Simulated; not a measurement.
Ac I, configuration [Rn] 6d1 7s2.

Method: scalar-relativistic Kohn-Sham, LDA (Slater exchange, Perdew-Wang correlation), spin-unpolarised, spherical densities, point nucleus; hard spherical wall at 5 bohr; computed with a radial shooting solver on a logarithmic mesh with Libxc functionals.

Energy parts (Ry):
| part | energy |
|---|---|
| total | -51380.6790 |
| kinetic | 59690.8296 |
| electron-nucleus | -129516.6653 |
| Hartree | 19309.4507 |
| exchange-correlation | -864.2939 |

Orbitals (lengths in bohr, moments of r in powers of bohr; <r^-3> diverges for s and p1/2):
orbital  occ.  eigenvalue (Ry)  <r^-3>   <1/r>      <r^2>       <r^4>
1s          2        -7867.124       -   115.9  0.0002870   2.330e-07
2s          2        -1452.042       -   27.29   0.004308  0.00003244
2p          6        -1219.177   41300   23.15   0.003793  0.00002867
3s          2        -361.7195       -   10.08    0.02762    0.001150
3p          6        -296.5467    9888   8.905    0.02928    0.001341
3d         10        -237.1694    1131   8.295    0.02432    0.001032
4s          2        -89.46824       -   4.384     0.1288     0.02376
4p          6        -68.15854    2553   3.882     0.1494     0.03264
4d         10        -45.77194   263.8   3.506     0.1641     0.04168
4f         14        -21.66929   57.70   3.154     0.1689     0.05191
5s          2        -18.87156       -   1.948     0.5693      0.4566
5p          6        -12.42405   575.0   1.681     0.7274      0.7610
5d         10         -5.45371   46.63   1.370      1.054       1.705
6s          2         -2.59813       -  0.8151      2.894       12.11
6p          6         -1.11542   86.44  0.6439      4.453       28.78
6d          1          0.25545   4.521  0.4516      7.952       82.02
7s          2          0.28202       -  0.4146      10.16       126.2
7p          0          0.88258   47.38  0.4272      10.80       147.0
7d          0          1.98812   7.556  0.4768      10.20       146.2

The highest occupied level is 7s at 3.837 eV. Summed over all electrons, <r^2> = 82.49 bohr^2, which gives a Langevin (diamagnetic) susceptibility term of -65.3 x 10^-6 cm^3/mol.

Timing: the run behind this took 0.17 s on one thread (processor not recorded).
